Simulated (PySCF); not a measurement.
B₂F₃, doublet, geometry from GFN2-xTB; DF-MP2/def2-SVP in PySCF.

This input is right and runs as meant.

The PySCF input:
```python
from pyscf import gto, scf, mp

mol = gto.Mole()
mol.atom = '''
    F     2.29299500   -0.21454872   -0.03634749
    B     1.01680117   -0.10654716    0.07193145
    B    -0.53765834    0.04991990    0.01151107
    F    -1.17390469    1.22828679    0.13820113
    F    -1.38528077   -0.98227849   -0.14821060
'''
mol.basis = 'def2-svp'
mol.spin = 1
mol.verbose = 4
mol.build()

mf = scf.UHF(mol)
mf = mf.density_fit(auxbasis='def2-universal-jkfit')
mf.kernel()

pt = mp.MP2(mf, frozen=5)
pt.kernel()
print('E(MP2) = %.10f' % pt.e_tot)
```

It converges to -348.18484 Eh.

Edit:
```diff
-pt = mp.MP2(mf, frozen=5)
+pt = mp.MP2(mf)
 pt.kernel()
```

### Question
What does the program do after this edit?

### Answer
frozen was left out, so core electrons are correlated in a valence basis. The run ends without an error, but with the wrong result: -348.19623 Eh against -348.18484 Eh for the correct input (-7.15 kcal/mol). Signs: MP2 correlation energy -0.6977 Eh in place of -0.6863 Eh.

Edit:
```diff
 pt.kernel()
-print('E(MP2) = %.10f' % pt.e_tot)
+print('E(MP2) = %.10f' % pt.e_corr)
```

### Question
What does the program do after this edit?

### Answer
pt.e_corr was printed as the total energy. The run ends without an error and prints the correlation energy, -0.68630 Eh, under the name of the total, which is -348.18484 Eh.

Edit:
```diff
-pt = mp.MP2(mf, frozen=5)
-pt.kernel()
+pt = mp.MP2(mf)
+pt.kernel(5)
 print('E(MP2) = %.10f' % pt.e_tot)
```

### Question
What happens when this is run?

### Answer
The core count was passed to kernel() in place of the constructor. The run ends without an error, but with the wrong result: -348.19623 Eh against -348.18484 Eh for the correct input (-7.15 kcal/mol). Signs: MP2 correlation energy -0.6977 Eh in place of -0.6863 Eh.

Edit:
```diff
-pt = mp.MP2(mf, frozen=5)
+pt = mf.MP2(frozen=5)
 pt.kernel()
```

### Question
Predict the outcome of the edited job.

### Answer
frozen was passed through mf.MP2(...) on a density-fitted mean field. The run ends without an error, but with the wrong result: -348.19623 Eh against -348.18484 Eh for the correct input (-7.15 kcal/mol). Signs: MP2 correlation energy -0.6977 Eh in place of -0.6863 Eh.
